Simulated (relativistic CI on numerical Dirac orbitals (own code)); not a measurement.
# Crystal-field levels of Cf3+, 5f9

Calculated by Dirac-Coulomb-Breit CI, separate exchange-only KLI orbitals for each configuration, model QED (radiative potential, 1s self-energy scaled to tabulated hydrogen-like ionisation energies), valence Slater integrals scaled by 0.85, one configuration in a parametric crystal field (own radial code).

Field parameters in Wybourne normalisation; cubic f-shell fields have B⁴₄ = √(5/14) B⁴₀ and B⁶₄ = −√(7/2) B⁶₀. The field is a parameter set, without covalency.

S and J are read from ⟨S²⟩ = S(S + 1) and ⟨J²⟩ = J(J + 1) of each level; they are not fictitious spins.

C2v, B20 = -520, B22 = 450, B40 = -1230, B42 = -1250, B44 = 1320, B60 = -540, B62 = 270, B64 = -1460, B66 = -1550 cm⁻¹, the lowest 10 levels:

```
E (cm⁻¹)  Degeneracy     S     J
     0.0           2  2.23  7.49
     333           2  2.23  7.49
     364           2  2.22  7.49
     443           2  2.22  7.49
     688           2  2.22  7.50
     727           2  2.21  7.49
     764           2  2.22  7.50
     871           2  2.21  7.49
    7503           2  2.06  5.36
    7619           2  2.04  5.24
```

Principal g values of the ground doublet: 0.01, 0.02, 18.90.

Oh, B40 = -7090, B60 = -2240 cm⁻¹, the lowest 16 levels:

| E (cm⁻¹) | Degeneracy | Irrep | S | J |
| --- | --- | --- | --- | --- |
| 0.0 | 4 | Γ8 | 2.23 | 7.44 |
| 373 | 4 | Γ8 | 2.22 | 7.44 |
| 980 | 2 | Γ7 | 2.19 | 7.44 |
| 1726 | 4 | Γ8 | 2.22 | 7.47 |
| 1878 | 2 | Γ6 | 2.20 | 7.47 |
| 6773 | 2 | Γ7 | 2.22 | 5.83 |
| 7228 | 4 | Γ8 | 2.18 | 5.76 |
| 7702 | 4 | Γ8 | 1.93 | 4.99 |
| 8350 | 2 | Γ6 | 1.87 | 4.74 |
| 8518 | 4 | Γ8 | 2.00 | 5.11 |
| 8534 | 2 | Γ6 | 2.29 | 6.20 |
| 9056 | 4 | Γ8 | 2.24 | 6.05 |
| 9118 | 2 | Γ7 | 2.30 | 6.32 |
| 9344 | 2 | Γ6 | 2.15 | 5.65 |
| 9629 | 2 | Γ7 | 2.27 | 6.24 |
| 9723 | 4 | Γ8 | 2.22 | 6.09 |

The next free-ion level lies 7548 cm⁻¹ above the lowest; the field splits the ground level into components whose J stays near 15/2 as long as their spread is small against that gap.

Levels of this model without a field, named by their leading LS term: ⁶H°15/2 0, ⁴F°9/2 7548, ⁶F°11/2 7600, ⁶H°13/2 7860, ⁶H°11/2 11894, ⁶H°9/2 13250, ⁴D°3/2 13498, ⁶F°7/2 14101 cm⁻¹.
